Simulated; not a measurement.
Reactions of CH₈SeSi₂, SMILES `[SiH3]C[Se][SiH3]`.

Isolated molecules relaxed with PBE0-D4/def2-TZVP; ΔE leaves out vibrations. CBS: MP2 limit from def2 TZ/QZ plus the TZ coupled-cluster correction, frozen cores. This one scheme is used for every species. DFT in def2-TZVPP. B3LYP here is the variant with VWN-RPA as its local correlation; programs differ in this. For As, Se outer-core shells are correlated without core-valence functions, which leaves a few kJ/mol of doubt a bond. Scalar relativity is left out up to krypton. Each species was taken in one conformer, which may not be the lowest.

```
                                                               reaction  B3LYP-D4 (eV)  CCSD/CBS(def2) (eV)  PBE0-D4 (eV)  MP2/CBS(def2) (eV)  CCSD(T)/CBS(def2) (eV)
   `[SiH3]C[Se][SiH3]` + `O[SiH2]S` → `[SiH3]O[SiH2]S` + `[SiH3]C[SeH]`          -0.49                -0.49         -0.35               -0.42                   -0.45
`[SiH3]C[Se][SiH3]` + `N[SiH](N)N` → `N[SiH](N)N[SiH3]` + `C[Se][SiH3]`          -0.63                -0.62         -0.58               -0.60                   -0.60
                             `[SiH3]C[Se][SiH3]` → `C[SiH2][SiH2][SeH]`          -0.59                -0.58         -0.70               -0.51                   -0.57
         `[SiH3]C[Se][SiH3]` + `C[SeH]` → `C[Se][Se][SiH3]` + `C[SiH3]`          -0.79                -0.72         -0.78               -0.75                   -0.73
             `[SiH3]C[Se][SiH3]` + `CBN` → `CBNC[SiH3]` + `[SiH3][SeH]`           0.37                 0.38          0.36                0.47                    0.40
                      `[SiH3]C[Se][SiH3]` + H–F → `FC[Se][SiH3]` + SiH₄           0.77                 0.93          0.86                1.09                    0.96
                        `[SiH3]C[Se][SiH3]` + H₂ → `C[Se][SiH3]` + SiH₄          -0.28                -0.29         -0.26               -0.16                   -0.24
      `[SiH3]C[Se][SiH3]` + `B[AsH2]` → `B[AsH]C[SiH3]` + `[SiH3][SeH]`          -0.21                -0.24         -0.24               -0.25                   -0.24
              `[SiH3]C[Se][SiH3]` + `BCl` → `[SiH3][Se]BCl` + `C[SiH3]`          -1.29                -1.31         -1.37               -1.35                   -1.32
```

Largest T1 diagnostic: 0.014, for `B[AsH2]`.

Wall times of runs on species here (2 to 15 atoms): PBE0-D4/def2-TZVPP single point (22 runs), 0.05 to 7 s each; B3LYP-D4/def2-TZVPP single point (22 runs), 0.1 to 10 s each; PBE0-D4/def2-TZVP relaxation (22 runs), 0.15 s to 2.7 min each; PBE0-D4/def2-TZVP vibrational analysis (15 runs), 0.15 s to 4 min each; CCSD(T)/def2-TZVPP single point (22 runs), 0.1 s to 17 min each. They ran on 2 to 4 threads of various AMD EPYC, Arm Neoverse and Intel Xeon processors (where recorded). Some hosts were shared, so the times are rough. The program was a development build.
